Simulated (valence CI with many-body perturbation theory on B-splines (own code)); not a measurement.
## Level structure of Cf77+

Level of theory: relativistic CI+MBPT: three valence electrons over a frozen Dirac-Fock core [Ar], radial functions for each j: 9 s, 9 p, 10 d, 8 f, 5 g, 3 h, 1 i, with the one-electron correlation potential Σ1, the two-electron term Σ2, the three-electron term Σ3, Breit, model QED; selected CI, second order for the rest (own B-spline code, finite nucleus).

No measured spectrum was set against this ion. As an estimate, large intervals hold to a few tenths of a per cent, small ones and those within an open d or f shell to about a per cent. Only levels of the ground parity were solved; by the run's estimate the other parity begins above the list, which can be wrong where configurations are misplaced.

Levels 1 to 7 of 7, with energies above the lowest level, (3d3/2^3) J=3/2. "Leading %" is the weight of the configuration and term that name the level; weights of strongly mixed levels are sums over their largest components and can fall short. In the jj column 3d3/2^4 stands for four electrons in 3d with j = 3/2. Lifetimes count E1, E2, E3, M1 and M2 decay at the calculated energies, and are blank where another channel may lead or the interval is too uncertain; long ones can be off by a factor of two.

```tsv
No.	Configuration	Term	J	E (cm⁻¹)	Leading %	Second component	Lifetime	g	Leading jj
1	3d3	2D	3/2	0	44	37 % 3d3 4F		0.751	3d3/2^3 (100 %)
2	3d3	4F	5/2	2126600	77	20 % 3d3 2D	5.02 ns	1.049	3d3/2^2 3d5/2 (100 %)
3	3d3	4P	3/2	2195000	38	35 % 3d3 4F	6.45 ns	1.133	3d3/2^2 3d5/2 (100 %)
4	3d3	2H	9/2	2220500	50	40 % 3d3 2G		1.006	3d3/2^2 3d5/2 (100 %)
5	3d3	2G	7/2	2238200	51	25 % 3d3 2F	10.5 μs	1.014	3d3/2^2 3d5/2 (100 %)
6	3d3	4P	1/2	2256800	55	45 % 3d3 2P	17.7 ns	1.746	3d3/2^2 3d5/2 (100 %)
7	3d3	2D	5/2	2550000	54	25 % 3d3 2F	91.6 ns	1.179	3d3/2^2 3d5/2 (100 %)
```

The ionisation energy to 3d2 3F_2 of the next ion comes out as 10333 eV (NIST: 10330 ± 120 eV (theoretical)). All 7 levels together are meant to be complete up to 2652000 cm⁻¹.

The run behind this took 32 s on one thread of Intel Xeon at 2.6 GHz (Ice Lake). The host was shared with other jobs.
